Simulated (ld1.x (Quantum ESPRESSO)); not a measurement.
# cobalt (Co) TM: all-electron and pseudo phase curves

* Element: cobalt
* Generator: ld1.x (Quantum ESPRESSO) 7.5
* Type: norm-conserving Troullier–Martins (Kleinman–Bylander form)
* Functional: PBE
* Relativity: scalar-relativistic
* Frozen core: [Ar]
* Valence charge: 9
* Reference configuration: 3d7 4s2 4p0
* Partial waves: 4s (bound): rc 2.55 bohr; 3d (bound): rc 1.00 bohr; 4p (bound, empty): rc 3.25 bohr
* Local potential: the p channel
* Core correction: Bessel-smoothed model core inside 0.45 bohr

The phase is arctan(r·u′/u) with u = r·R(r), unwrapped; energies in Ry, scanned from -3 to 5 Ry. A pole is an energy at which the radial function vanishes at the test radius. The pseudo phase is shifted by a multiple of π to meet the all-electron one at the reference energy, and phase errors are pseudo minus all-electron; the curves can meet again beyond the range given. Levels narrower than the energy grid can be missing from the lists of poles.

**Question.** For each channel, where are the poles, and over which energies does the pseudopotential scatter like the atom?

**Answer.**

| channel | radius (bohr) | reference energy (Ry) | poles, all-electron | poles, pseudo | unbroken range about the reference energy with phases within 0.05 rad | phase error 1 Ry above the reference energy (rad) |
| --- | --- | --- | --- | --- | --- | --- |
| s | 3.57 | -0.40 | 0.05, 3.78 | 0.05, 4.62 | below 1.1 | +0.012 |
| p | 3.57 | -0.09 | 0.71, 4.53 | 0.69, 3.93 | below 1.6 | -0.009 |
| d | 3.57 | -0.60 | -0.58, 1.92 | -0.58, 2.31 | below 0.3 | +0.084 |

Note: ghost state, extra bound levels that the all-electron valence spectrum of the same l lacks: s at -1186.4 eV. A true bound ghost makes a file unfit for plane-wave use.

Phases in the p channel:

```tsv
E (Ry)	all-electron	pseudo
-3.00	1.402	1.401
-2.52	1.384	1.384
-2.04	1.360	1.360
-1.56	1.323	1.322
-1.08	1.256	1.255
-0.60	1.084	1.083
-0.12	-0.048	-0.048
0.36	-1.395	-1.398
0.84	-1.611	-1.619
1.32	-1.740	-1.762
1.80	-1.937	-2.047
2.28	-2.815	-3.700
2.76	-4.267	-4.460
3.24	-4.532	-4.614
3.72	-4.628	-4.688
4.20	-4.684	-4.741
4.68	-4.724	-4.795
```

Timing: the calculation behind this took 1.8 s on one thread (processor not recorded).
